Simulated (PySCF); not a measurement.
Isomers of C7H11NSi, mass 137.066 u with the commonest isotopes. The calculation used PBE0/pcSseg-1 in PySCF (dipole) on a GFN2-xTB geometry, gas phase. One conformer each, none proved a minimum here; rigid rotors.

Problem. Order these by out-of-plane moment Σ m c² = (Ia + Ib − Ic)/2, smallest first.
A. `[H]/[N:8]=[CH:7]/[C@@H:6]1[CH2:5][Si@:3]([C:2]#[CH:1])([CH3:4])[CH2:9]1` with C5–C6–C7–N8 -124°, C2–Si3–C5–C6 -103°, Si3–C5–C6–C7 -129°, C5–C6–C9–Si3 9°, C2–Si3–C9–C6 104°
B. `[CH3:1][SiH:2]([CH3:3])[CH2:4][CH2:5][C:6]#[C:7][C:8]#[N:9]` with C1–Si2–C4–C5 -64°, Si2–C4–C5–C6 -178°
C. `[H]/[N:1]=[CH:2]\[CH:3]=[C:4]1\[CH2:5][CH:6]=[CH:7][SiH2:8][CH2:9]1` with N1–C2–C3–C4 179°, C3–C4–C5–C6 113°, C4–C5–C6–C7 20°, C6–C7–Si8–C9 10°, C7–Si8–C9–C4 -42°
D. `[H]/[N:5]=[C:4](/[CH2:3][CH:2]=[CH2:1])[CH2:6][C:7]#[C:8][SiH3:9]` with C1–C2–C3–C4 -111°, C2–C3–C4–N5 -113°, C3–C4–C6–C7 58°
E. `[CH2:1]=[C:2]([CH3:3])[C@@H:4]1[CH2:5][SiH2:6][C@H:7]1[C:8]#[N:9]` with C1–C2–C4–C5 -138°
F. `C[C@@H]1C=C(C#N)C[Si@@H]1C`
G. `[CH:1]#[C:2][C@:3]1([N:4]2[CH2:5][CH2:6]2)[CH2:7][CH2:8][SiH2:9]1` with C2–C3–N4–C5 32°, C3–N4–C5–C6 -110°, C2–C3–C7–C8 -140°, C3–C7–C8–Si9 15°, C7–C8–Si9–C3 -12°
H. `[CH3:1][C@@H:2]1[SiH2:3][CH:4]=[C:5]1[C:6]#[C:7][CH2:8][NH2:9]` with C7–C8–N9–H 59° and -59°

Solution. H (20.18 u·Å²), B (27.08 u·Å²), F (44.61 u·Å²), A (48.72 u·Å²), C (49.69 u·Å²), E (51.74 u·Å²), D (52.24 u·Å²), G (94.14 u·Å²).

Problem. Order these by radius of gyration √(Σ m r²/M), smallest first.
A. `[CH3:1][C@@H:2]1[SiH2:3][CH:4]=[C:5]1[C:6]#[C:7][CH2:8][NH2:9]` with C7–C8–N9–H 59° and -59°
B. `[H]/[N:8]=[CH:7]/[C@@H:6]1[CH2:5][Si@:3]([C:2]#[CH:1])([CH3:4])[CH2:9]1` with C5–C6–C7–N8 -124°, C2–Si3–C5–C6 -103°, Si3–C5–C6–C7 -129°, C5–C6–C9–Si3 9°, C2–Si3–C9–C6 104°
C. `[CH3:1][SiH:2]([CH3:3])[CH2:4][CH2:5][C:6]#[C:7][C:8]#[N:9]` with C1–Si2–C4–C5 -64°, Si2–C4–C5–C6 -178°
D. `[CH2:1]=[C:2]([CH3:3])[C@@H:4]1[CH2:5][SiH2:6][C@H:7]1[C:8]#[N:9]` with C1–C2–C4–C5 -138°
E. `[H]/[N:5]=[C:4](/[CH2:3][CH:2]=[CH2:1])[CH2:6][C:7]#[C:8][SiH3:9]` with C1–C2–C3–C4 -111°, C2–C3–C4–N5 -113°, C3–C4–C6–C7 58°
F. `[H]/[N:1]=[CH:2]\[CH:3]=[C:4]1\[CH2:5][CH:6]=[CH:7][SiH2:8][CH2:9]1` with N1–C2–C3–C4 179°, C3–C4–C5–C6 113°, C4–C5–C6–C7 20°, C6–C7–Si8–C9 10°, C7–Si8–C9–C4 -42°
G. `[CH:1]#[C:2][C@:3]1([N:4]2[CH2:5][CH2:6]2)[CH2:7][CH2:8][SiH2:9]1` with C2–C3–N4–C5 32°, C3–N4–C5–C6 -110°, C2–C3–C7–C8 -140°, C3–C7–C8–Si9 15°, C7–C8–Si9–C3 -12°

Solution. G (2.053 Å), D (2.207 Å), F (2.305 Å), B (2.434 Å), E (2.649 Å), A (2.718 Å), C (3.139 Å).

Problem. Order these by dipole moment, largest first.
A. `[CH2:1]=[C:2]([CH3:3])[C@@H:4]1[CH2:5][SiH2:6][C@H:7]1[C:8]#[N:9]` with C1–C2–C4–C5 -138°
B. `[H]/[N:5]=[C:4](/[CH2:3][CH:2]=[CH2:1])[CH2:6][C:7]#[C:8][SiH3:9]` with C1–C2–C3–C4 -111°, C2–C3–C4–N5 -113°, C3–C4–C6–C7 58°
C. `[CH:1]#[C:2][C@:3]1([N:4]2[CH2:5][CH2:6]2)[CH2:7][CH2:8][SiH2:9]1` with C2–C3–N4–C5 32°, C3–N4–C5–C6 -110°, C2–C3–C7–C8 -140°, C3–C7–C8–Si9 15°, C7–C8–Si9–C3 -12°
D. `[CH3:1][C@@H:2]1[SiH2:3][CH:4]=[C:5]1[C:6]#[C:7][CH2:8][NH2:9]` with C7–C8–N9–H 59° and -59°
E. `[H]/[N:8]=[CH:7]/[C@@H:6]1[CH2:5][Si@:3]([C:2]#[CH:1])([CH3:4])[CH2:9]1` with C5–C6–C7–N8 -124°, C2–Si3–C5–C6 -103°, Si3–C5–C6–C7 -129°, C5–C6–C9–Si3 9°, C2–Si3–C9–C6 104°
F. `[H]/[N:1]=[CH:2]\[CH:3]=[C:4]1\[CH2:5][CH:6]=[CH:7][SiH2:8][CH2:9]1` with N1–C2–C3–C4 179°, C3–C4–C5–C6 113°, C4–C5–C6–C7 20°, C6–C7–Si8–C9 10°, C7–Si8–C9–C4 -42°
G. `C[C@@H]1C=C(C#N)C[Si@@H]1C`
H. `[CH3:1][SiH:2]([CH3:3])[CH2:4][CH2:5][C:6]#[C:7][C:8]#[N:9]` with C1–Si2–C4–C5 -64°, Si2–C4–C5–C6 -178°

Solution. H (5.84 D), G (5.01 D), A (4.75 D), F (3.67 D), E (2.35 D), B (1.65 D), D (0.48 D), C (0.25 D).

| SMILES | point group | Ia (u·Å²) | Ib (u·Å²) | Ic (u·Å²) | κ | μa (D) | μb (D) | μc (D) |
| --- | --- | --- | --- | --- | --- | --- | --- | --- |
| [H]/N=C/[C@H]1C[Si@](C)(C#C)C1 | near Cs | 189.70 | 670.78 | 763.03 | -0.91 | 1.16 | 2.05 | 0.03 |
| [H]/N=C(\CC#C[SiH3])CC=C | C1 | 262.40 | 751.85 | 909.76 | -0.83 | 0.56 | 0.35 | 1.51 |
| C[C@@H]1[SiH2]C=C1C#CCN | C1 | 147.89 | 885.12 | 992.66 | -0.96 | 0.47 | 0.03 | 0.08 |
| [H]/N=C\C=C1\CC=C[SiH2]C1 | C1 | 211.07 | 567.14 | 678.83 | -0.82 | 3.13 | 1.80 | 0.65 |
| C#C[C@]1(N2CC2)CC[SiH2]1 | C1 | 262.57 | 409.19 | 483.48 | -0.57 | 0.22 | 0.12 | 0.04 |
| C[SiH](C)CCC#CC#N | C1 | 125.13 | 1252.25 | 1323.22 | -0.99 | 5.77 | 0.85 | 0.29 |
| C=C(C)[C@@H]1C[SiH2][C@H]1C#N | C1 | 277.46 | 442.00 | 615.98 | -0.35 | 3.08 | 3.61 | 0.37 |
| C[C@@H]1C=C(C#N)C[Si@@H]1C | C1 | 218.71 | 547.44 | 676.92 | -0.77 | 4.98 | 0.29 | 0.49 |

Timing: 8 timed runs behind this (PBE0/pcSseg-1 NMR shielding; inputs of 20 atoms) took 38 s to 2.7 min of wall time each (median 93 s), on one thread of various Arm Neoverse and Intel Xeon processors (where recorded). Some hosts were shared, so the times are rough.
